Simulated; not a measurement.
Reactions of `C[O][GeH3]`.

Program: an electronic-structure code. Geometries: PBE0-D4/def2-TZVP. ΔE: electronic, gas phase. CBS: MP2 limit from def2 TZ/QZ plus the TZ coupled-cluster correction, frozen cores. This one scheme is used for every species. Elements past krypton have def2 core potentials. For Ge, Ta outer-core shells are correlated without core-valence functions, which leaves a few kJ/mol of doubt a bond. Scalar relativity is left out up to krypton. One conformer a species, not always the lowest.

```json
{"reaction": "`C[O][GeH3]` + `F[SiH](F)S` → `F[SiH](F)[S][GeH3]` + CH₃OH", "MP2/CBS(def2) (kJ/mol)": "-36", "HF/CBS(def2) (kJ/mol)": "-22"}
{"reaction": "`C[O][GeH3]` + `CCN[SiH2]Cl` → `CC[N]([GeH3])[SiH2]Cl` + CH₃OH", "MP2/CBS(def2) (kJ/mol)": "7", "HF/CBS(def2) (kJ/mol)": "33"}
{"reaction": "`C[O][GeH3]` + CH₃SH → `C[S][GeH3]` + CH₃OH", "MP2/CBS(def2) (kJ/mol)": "-26", "HF/CBS(def2) (kJ/mol)": "-10"}
{"reaction": "`C[O][GeH3]` + `C[CH2][Al]([OH])[SH]` → `C[CH2][Al]([SH])[O]C` + `[OH][GeH3]`", "MP2/CBS(def2) (kJ/mol)": "6", "HF/CBS(def2) (kJ/mol)": "1"}
{"reaction": "`C[O][GeH3]` + `CO[SiH2]N` → `CO[SiH2][NH][GeH3]` + CH₃OH", "MP2/CBS(def2) (kJ/mol)": "14", "HF/CBS(def2) (kJ/mol)": "19"}
{"reaction": "`C[O][GeH3]` + `OC(F)(F)F` → `FC(F)(F)[O][GeH3]` + CH₃OH", "MP2/CBS(def2) (kJ/mol)": "-11", "HF/CBS(def2) (kJ/mol)": "-14"}
{"reaction": "`C[O][GeH3]` + `[NH]=[Ta]([NH2])([NH2])[NH2]` → `C[N]=[Ta]([NH2])([NH2])[NH2]` + `[OH][GeH3]`", "MP2/CBS(def2) (kJ/mol)": "-46", "HF/CBS(def2) (kJ/mol)": "-26"}
{"reaction": "`C[O][GeH3]` + `N[SiH](O)O` → `O[SiH](O)[NH][GeH3]` + CH₃OH", "MP2/CBS(def2) (kJ/mol)": "11", "HF/CBS(def2) (kJ/mol)": "16"}
```

Problem. Give the CCSD(T)/CBS values in the same order. (An estimate is asked.)

Solution. The calculation gave: -33, 10, -23, 5, 13, -12, -36, 10 kJ/mol.

Largest T1 diagnostic: 0.018, for `[NH]=[Ta]([NH2])([NH2])[NH2]`.

Wall times of runs on species here (6 to 16 atoms): PBE0-D4/def2-TZVP relaxation (19 runs), 2.2 s to 2.6 min each on 2 to 4 threads, plus one NVIDIA H100 GPU for 8 of the runs; PBE0-D4/def2-TZVP vibrational analysis (13 runs), 7.5 s to 3.1 min each on 2 to 4 threads, plus one NVIDIA H100 GPU for 3 of the runs. They ran on various AMD EPYC, Arm Neoverse and Intel Xeon processors (where recorded). Some hosts and some GPUs were shared, and the program was a development build.
